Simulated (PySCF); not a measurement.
Order these species by their calculated properties.

Each SMILES stands for a single optimised conformer of the isolated species, non-relativistic unless stated; the electronic structure was computed with PySCF and density fitting.

The conformers computed, where there is a choice (atom-mapped SMILES and torsion angles):
- `[CH3:1][C:2]#[C:3][SiH2:4][N:5]([SiH3:6])[SiH2:7][NH2:8]`: C3–Si4–N5–Si6 -111°, Si4–N5–Si7–N8 -72°, H–N8–Si7–N5 38°, H–N8–Si7–N5 175°
- `[CH2:1]=[C:2]([CH2:3][Cl:4])[O:5][C:6](=[O:7])[CH2:8][CH3:9]`: C1–C2–C3–Cl4 -99°, C1–C2–O5–C6 28°, C2–O5–C6–O7 -1°, O5–C6–C8–C9 -169°
- `[O:1]=[C:2]([OH:3])[CH2:4][CH2:5][C:6]([SiH3:7])([SiH3:8])[SiH3:9]`: O1–C2–C4–C5 -88°, C2–C4–C5–C6 179°, C4–C5–C6–Si7 179°, H–O3–C2–O1 1°
- `[CH3:1][CH2:2][c:3]1[cH:4][cH:5][cH:6][c:7](=[O:8])[o:9]1`: C1–C2–C3–C4 -109°
- `[O:1]=[S:2]1(=[O:3])[CH:4]=[CH:5][C:6]([CH:7]2[CH2:8][CH2:9][CH2:10]2)=[CH:11]1`: C5–C6–C7–C8 -158°
- `[CH3:1][O:2][C@H:3]1[CH2:4][C@@H:5]([C:6](=[O:7])[Cl:8])[CH2:9]1`: C1–O2–C3–C4 180°, C4–C5–C6–O7 106°
- `[OH:1][c:2]1[cH:3][cH:4][cH:5][cH:6][c:7]1[Cl:8]`: H–O1–C2–C3 180°
- `[OH:1][Si@@H:2]([O:3][SiH3:4])[C@H:5]([SiH3:6])[CH:7]1[CH2:8][CH2:9]1`: O1–Si2–O3–Si4 166°, O1–Si2–C5–Si6 -173°, Si2–C5–C7–C8 167°, H–O1–Si2–O3 45°
- `[N:1]#[C:2][C@@H:3]([SiH3:4])[CH2:5][N:6]([SiH3:7])[SiH3:8]`: C2–C3–C5–N6 62°, C3–C5–N6–Si7 -94°
- `[NH2:1][CH2:2][C:3]#[C:4][SiH2:5][N:6]([SiH3:7])[SiH3:8]`: C4–Si5–N6–Si7 151°, H–N1–C2–C3 61°, H–N1–C2–C3 -57°
- `[CH3:1][O:2]/[C:3]([CH3:4])=[C:5](\[CH3:6])[C:7](=[O:8])[Cl:9]`: C1–O2–C3–C4 -1°, C3–C5–C7–O8 4°

The conformers of `OC[C@@H]1C[SiH2]O[Si@H]1C[SiH3]` aren't listed.

(1) Rank by HOMO energy, lowest first (PBE0/pcSseg-1 at GFN2-xTB geometries).
A. `C(c1cccc(=O)o1)C`
B. `O=C(O)CCC([SiH3])([SiH3])[SiH3]`
C. `C=C(CCl)OC(=O)CC`
D. `[SiH2]1C[C@H]([Si@@H](O1)C[SiH3])CO`
E. `CC#C[SiH2]N([SiH3])[SiH2]N`

(2) Rank by HOMO–LUMO gap, lowest first (PBE0/pcSseg-1 at GFN2-xTB geometries).
A. `O=S1(=O)C=CC(C2CCC2)=C1`
B. `O[Si@@H](O[SiH3])[C@H]([SiH3])C1CC1`
C. `C=C(CCl)OC(=O)CC`
D. `CO[C@H]1C[C@@H](C(=O)Cl)C1`
E. `CCC1=CC=CC(=O)O1`
F. `c1cccc(c1O)Cl`
G. `O=C(O)CCC([SiH3])([SiH3])[SiH3]`
H. `N#C[C@@H]([SiH3])CN([SiH3])[SiH3]`

(3) Give the two extremes of that set in kcal/mol.

(4) Rank by dipole moment, highest first (PBE0/pcSseg-1 at GFN2-xTB geometries).
A. `CO[C@H]1C[C@@H](C(=O)Cl)C1`
B. `c1cc(c(Cl)cc1)O`
C. `[SiH3]N([SiH3])C[C@H]([SiH3])C#N`
D. `C=C(CCl)OC(=O)CC`
E. `O=C(O)CCC([SiH3])([SiH3])[SiH3]`
F. `C([SiH2]N([SiH3])[SiH3])#CCN`
G. `CCc1cccc(=O)o1`
H. `CO/C(C)=C(\C)C(=O)Cl`

(5) Give the two extremes of that set in atomic units.

(6) Rank by smallest rotational constant, highest first (GFN2-xTB).
A. `CO/C(C)=C(\C)C(=O)Cl`
B. `[SiH3]N([SiH2]C#CCN)[SiH3]`
C. `c1(cccc(o1)=O)CC`
D. `OC1=CC=CC=C1Cl`
E. `O=S1(=O)C=CC(C2CCC2)=C1`

(7) By how much do the two ends of that ranking differ?

Results:

(1) B (-8.09 eV), D (-7.85 eV), C (-7.57 eV), E (-7.16 eV), A (-6.81 eV).

(2) E (5.15 eV), A (5.29 eV), F (6.24 eV), D (6.62 eV), C (6.83 eV), H (7.06 eV), B (7.78 eV), G (8.11 eV).

(3) `CCc1cccc(=O)o1`: 119 kcal/mol; `O=C(O)CCC([SiH3])([SiH3])[SiH3]`: 187 kcal/mol.

(4) H (5.89 D), G (4.89 D), A (3.88 D), C (3.63 D), D (2.57 D), E (1.50 D), B (0.92 D), F (0.28 D).

(5) `NCC#C[SiH2]N([SiH3])[SiH3]`: 0.11 au; `CO/C(C)=C(\C)C(=O)Cl`: 2.32 au.

(6) D (1.027 GHz), C (0.975 GHz), A (0.623 GHz), E (0.507 GHz), B (0.454 GHz).

(7) By 0.573 GHz, between `Oc1ccccc1Cl` and `NCC#C[SiH2]N([SiH3])[SiH3]`.

Time and hardware: 12 timed runs behind this (PBE0/pcSseg-1 NMR shielding; inputs of 13 to 23 atoms) took 16 s to 2.5 min of wall time each (median 48 s), on one thread of various Arm Neoverse and Intel Xeon processors (where recorded). Some hosts were shared, so the times are rough.
